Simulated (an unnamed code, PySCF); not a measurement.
Gas-phase reaction (SMILES): C[SiH](Cl)N[SiH3] → [CH2][Si@H](Cl)N[SiH3] + H atom; the C-H bond at the site shown breaks (other sites are not compared here).

Each molecule is optimised on its own at B3LYP-D3(BJ)/def2-TZVP (unnamed code), one conformer each, not searched for the lowest. Correlated levels leave the core frozen unless marked. UHF or UKS for open shells. Spin-orbit coupling is left out. Non-relativistic. Basis-set limits of correlation are two-point, X^-3; Hartree-Fock from the larger set. Thermal terms are rigid-rotor harmonic-oscillator values from B3LYP-D3(BJ) frequencies (unnamed code or PySCF) at 298.15 K and 1 atm. 1 Eh = 627.5095 kcal/mol. Atoms have translation alone.

| species | E, CCSD(T)/CBS(cc-pV(T+d)Z,cc-pV(Q+d)Z) (unnamed code) (Eh) | E, PBE-D3(BJ)/def2-TZVPD (unnamed code + dftd3) (Eh) | H - E (Eh) |
|---|---|---|---|
| C[SiH](Cl)N[SiH3] | -1135.61151 | -1136.43222 | 0.09904 |
| [CH2][Si@H](Cl)N[SiH3] | -1134.93816 | -1135.76400 | 0.08551 |
| H atom | -0.49995 | -0.49962 | 0.00236 |

Task: Work out ΔE and ΔH at 298.15 K at the first level, then ΔH at the second.

Result: 
1. ΔE = [(-1134.93816) + (-0.49995)] - [(-1135.61151)] = 0.17340 Eh = 108.8 kcal/mol at CCSD(T)/CBS(cc-pV(T+d)Z,cc-pV(Q+d)Z).
2. The terms H - E add up to -0.01117 Eh, so ΔH = (0.17340 + (-0.01117))×627.5095 = 101.8 kcal/mol.
3. At PBE-D3(BJ)/def2-TZVPD the same steps give ΔE = 105.8 and ΔH = 98.8 kcal/mol, a shift of -3.0 from the first level.
4. These values are not checked against measurement here, since the tables used lack a sound gas-phase enthalpy of formation for at least one species.
